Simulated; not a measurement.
Species: the beryllium ion Be+. Configuration: [He] 2s1.

All-electron calculation, non-relativistic Kohn-Sham, AM05, spin-polarised, spherical densities, point nucleus; open shells are filled with parallel spins first. Program: a radial shooting solver on a logarithmic mesh with Libxc functionals.

Energy parts (Ry):
total: -28.33367
kinetic: 28.13752
electron-nucleus: -63.31367
Hartree: 11.58970
exchange-correlation: -4.74722

Orbitals (lengths in bohr, moments of r in powers of bohr):
orbital,occ.,eigenvalue (Ry),<1/r>,<r^4>
1s up,1,-8.56294,3.647,0.1595
1s down,1,-8.53391,3.643,0.1579
2s up,1,-1.05107,0.6246,62.34

The highest occupied level is 2s up at -14.300 eV. The density falls to 0.001 e/bohr^3 at r = 3.44 bohr. Spin moment in Bohr magnetons: 1. Summed over all electrons, <r^2> = 6.494 bohr^2, which gives a Langevin (diamagnetic) susceptibility term of -5.14 x 10^-6 cm^3/mol. Virial ratio -V/T = 2.00697.

Time and hardware: the run behind this needed 0.06 s on one thread (processor not recorded).
